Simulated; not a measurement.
Species: the osmium ion Os3+. Configuration: [Xe] 4f14 5d5. Calculated with a radial shooting solver on a logarithmic mesh with Libxc functionals: Dirac Kohn-Sham, revPBE, spin-unpolarised, spherical densities, point nucleus; open shells are shared between the two j in proportion to 2j + 1.

Unscreened Slater integrals over Kohn-Sham orbitals (cm^-1). Large and small components are both included.

F0(5d5/2,5d5/2): 121980
F2(5d5/2,5d5/2): 63788
F4(5d5/2,5d5/2): 42300
F0(5d5/2,5d3/2): 123660
F2(5d5/2,5d3/2): 64625
G2(5d5/2,5d3/2): 64557
G4(5d5/2,5d3/2): 42822
F0(5d5/2,5p3/2): 138610
F2(5d5/2,5p3/2): 68873
G1(5d5/2,5p3/2): 82979
G3(5d5/2,5p3/2): 51356
F0(5d5/2,4f7/2): 157230
F2(5d5/2,4f7/2): 36604
F4(5d5/2,4f7/2): 17107
G1(5d5/2,4f7/2): 12851
G3(5d5/2,4f7/2): 11704
G5(5d5/2,4f7/2): 9255.0
F0(5d3/2,5d3/2): 125440
F2(5d3/2,5d3/2): 65590
F0(5d3/2,5p3/2): 141250
F2(5d3/2,5p3/2): 71084
G1(5d3/2,5p3/2): 86968
G3(5d3/2,5p3/2): 53818
F0(5d3/2,4f7/2): 161270
F2(5d3/2,4f7/2): 38680
G3(5d3/2,4f7/2): 12647
G5(5d3/2,4f7/2): 9967.5
F0(5p3/2,5p3/2): 166120
F2(5p3/2,5p3/2): 89685
F0(5p3/2,4f7/2): 204370
F2(5p3/2,4f7/2): 63403
G2(5p3/2,4f7/2): 25535
G4(5p3/2,4f7/2): 21168
F0(4f7/2,4f7/2): 360090
F2(4f7/2,4f7/2): 176180
F4(4f7/2,4f7/2): 111600
F6(4f7/2,4f7/2): 80602

The calculation behind this took 0.21 s on one thread (processor not recorded).
